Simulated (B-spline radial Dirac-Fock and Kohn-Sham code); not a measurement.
Binding energies of At⁶⁴⁺

System: At⁶⁴⁺ in the configuration 1s2 2s2 2p6 3s2 3p6 3d3; nuclear rms radius 5.5391 fm (A = 210).

Calculated with an atomic code on a B-spline grid, using Dirac-Fock (average of configuration) total-energy differences with a finite nucleus, the Breit interaction including its frequency dependence, and self-energy and vacuum-polarisation corrections. Correlation energy is missing from these numbers. Energies are counted from the vacuum level.

All terms are in eV, carry their sign (relaxation lowers the binding energy) and add up to the binding energy; ⟨r⟩ is the mean radius of the orbital in the initial state.

```
subshell  −ε (Koopmans)  relaxation    Breit      QED  binding energy  ⟨r⟩ (bohr)
       K       101229.8      -43.36  -366.80  -193.96        100625.6       0.015
      L1        22331.2      -11.90   -44.44   -31.09         22243.8       0.063
      L2        21661.9      -15.42   -71.25    -1.57         21573.6       0.052
      L3        19023.7      -12.32   -39.76    -3.89         18967.7       0.061
      M1         8545.5       -1.64   -10.36    -8.16          8525.3       0.157
      M2         8265.4       -2.08   -16.82    -0.75               ?       0.148
      M3         7592.3       -1.60    -9.26    -1.25          7580.2       0.162
    M4,5         7156.8       -2.20    -5.55     0.19          7149.2       0.143
```

Q: Which binding energy belongs in the row of M2?

A: 8245.7 eV, the sum of the terms in that row (to rounding).

For the deepest level, K (1s), the Breit terms make up -0.365 % of the binding energy, QED -0.193 % and orbital relaxation -0.043 %.

Spin-orbit splittings: 2p 2605.9 eV, 3p 665.5 eV.

Going to the tabulated ground configuration of the next ion removes an electron from M4,5 (3d), computed at 7149.2 eV. NIST lists 7230 ± 24 eV as the ionisation energy of this species (theoretical), +80.78 eV from the computed value. Where a p, d or f shell is open in either ion the computed value averages over both j values and all terms, while the table refers to the lowest levels; that difference holds spin-orbit splitting (largest in heavy or highly charged ions), term energies where several electrons share open shells, and correlation, and it can reach 10 % or more.
